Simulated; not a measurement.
Species: trichloro(methoxy)germane, CH$_{3}$Cl$_{3}$GeO (charge 0, singlet). SMILES: C[O][Ge]([Cl])([Cl])[Cl]

Atoms: C1, O2, Ge3, Cl4, Cl5, Cl6, H7, H8, H9. Bonds: C1-O2, C1-H7, C1-H8, C1-H9, O2-Ge3, Ge3-Cl4, Ge3-Cl5, Ge3-Cl6.

Optimised bond lengths (Å) and angles (degrees) at several levels: HF/def2-TZVP with the program; SVWN5/def2-TZVP with the program; PBE/def2-TZVP with the program; r2SCAN/def2-TZVP with the program; B3LYP-D3(BJ)/def2-TZVP with the program; PBE0/def2-TZVP with the program; wB97X-V/def2-TZVP with the program.

```tsv
coordinate	HF/def2-TZVP	SVWN5/def2-TZVP	PBE/def2-TZVP	r2SCAN/def2-TZVP	B3LYP-D3(BJ)/def2-TZVP	PBE0/def2-TZVP	wB97X-V/def2-TZVP
C1-O2	1.408	1.414	1.438	1.433	1.431	…	1.429
C1-H7	1.084	1.106	1.102	1.094	1.092	1.094	1.095
C1-H8	1.080	1.101	1.098	1.090	1.089	1.090	1.091
O2-Ge3	1.714	1.743	1.770	1.747	1.752	1.743	1.740
Ge3-Cl4	2.124	2.120	2.153	2.131	2.145	…	2.122
Ge3-Cl5	2.109	2.099	2.132	2.112	2.126	…	2.104
O2-C1-H7	111.2	111.7	111.6	111.3	111.3	111.6	111.2
O2-C1-H8	107.3	107.0	106.2	106.4	106.5	106.8	106.8
H7-C1-H8	108.9	108.7	109.0	109.1	109.1	…	109.1
H7-C1-H9	109.2	109.0	109.4	109.5	109.4	109.2	109.4
C1-O2-Ge3	125.8	117.0	118.8	118.9	120.0	…	119.7
```

Complete the blanks.


- C1-O2, PBE0/def2-TZVP: 1.420
- Ge3-Cl4, PBE0/def2-TZVP: 2.128
- Ge3-Cl5, PBE0/def2-TZVP: 2.110
- H7-C1-H8, PBE0/def2-TZVP: 108.8
- C1-O2-Ge3, PBE0/def2-TZVP: 120.2
